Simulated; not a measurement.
Values are calculated unless marked as measured or tabulated.
Question: Sg II, 105 electrons, occupied as [Rn] 5f14 6d3 7s2. Code: a radial shooting solver on a logarithmic mesh with Libxc functionals. Model: Dirac Kohn-Sham, LDA (Slater exchange, Perdew-Wang correlation), spin-unpolarised, spherical densities, point nucleus; open shells fill j = l - 1/2 first. Some entries of the table are withheld. Estimate them.

orbital,occ.,eigenvalue (hartree),<r^2> (bohr^2),r(max) (bohr)
1s1/2,2,-6094.088,0.0001689,0.006030
2s1/2,2,-1206.181,0.002429,0.03830
2p1/2,2,-1167.072,0.001612,(1)
2p3/2,4,-873.5252,0.002765,(2)
3s1/2,2,-317.8977,0.01593,0.1095
3p1/2,2,-300.3827,0.01409,0.1004
3p3/2,4,-230.2770,0.02009,0.1219
3d3/2,4,-204.6509,0.01480,0.09254
3d5/2,6,-191.9129,0.01634,0.09794
4s1/2,2,-87.85965,0.07209,0.2426
4p1/2,2,-79.71448,(3),0.2376
4p3/2,4,-60.18293,(4),0.2776
4d3/2,4,(5),0.09175,0.2637
4d5/2,6,(6),0.09903,0.2743
4f5/2,6,-28.50636,0.08684,0.2261
4f7/2,8,-27.55470,0.09010,0.2306
5s1/2,2,-21.55795,0.2856,0.4875
5p1/2,2,-18.09095,0.3010,0.4952
5p3/2,4,-12.73426,0.4069,0.5727
5d3/2,4,-7.82143,0.4752,0.5984
5d5/2,6,-7.04710,0.5161,0.6216
6s1/2,2,-3.64626,1.304,0.9981
6p1/2,2,-2.53239,(7),(8)
6p3/2,4,-1.60215,(9),(10)
5f5/2,6,-1.45936,(11),0.6982
5f7/2,8,-1.32319,(12),0.7130
7s1/2,2,-0.52399,8.759,2.449
6d3/2,3,-0.46501,5.106,1.657
6d5/2,0,-0.40731,5.910,1.767

Answer: 
(1) 2p1/2 r(max) (bohr): 0.02594
(2) 2p3/2 r(max) (bohr): 0.03694
(3) 4p1/2 <r^2> (bohr^2): 0.07071
(4) 4p3/2 <r^2> (bohr^2): 0.09560
(5) 4d3/2 eigenvalue (hartree): -47.94698
(6) 4d5/2 eigenvalue (hartree): -44.63148
(7) 6p1/2 <r^2> (bohr^2): 1.566
(8) 6p1/2 r(max) (bohr): 1.066
(9) 6p3/2 <r^2> (bohr^2): 2.341
(10) 6p3/2 r(max) (bohr): 1.277
(11) 5f5/2 <r^2> (bohr^2): 0.8648
(12) 5f7/2 <r^2> (bohr^2): 0.9171

The calculation behind this took 0.23 s of wall time on one thread (processor not recorded).
